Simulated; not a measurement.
Results at the PBE0-D4/def2-TZVP geometry: zero-point energy (PBE0-D4/def2-TZVP) 216.0 kJ/mol; HOMO–LUMO gap (B3LYP/def2-TZVPP) 8.45 eV; LUMO energy (ωB97M-V/def2-TZVPP) 2.10 eV.

Question: Which molecule gave them?
A. `CC(F)[SiH3]`
B. `CC[SiH2]F`
C. `OB[CH2][AlH2]`
D. `P[SiH]1CC1`

Answer: A. The others give `P[SiH]1CC1`: 209.9, 6.59, 1.90; `CC[SiH2]F`: 224.0, 8.63, 2.12; `OB[CH2][AlH2]`: 177.4, 6.02, 0.18.

B3LYP here is the variant with VWN-RPA as its local correlation; programs differ in this.

Wall times of runs on species here: PBE0-D4/def2-TZVP vibrational analysis (4 runs), 1.7 to 3.8 min each. They ran on 2 threads of AMD EPYC 7R13 or Arm Neoverse V1, plus one NVIDIA H100 GPU for one of the runs. Shared hosts and GPUs; development build.
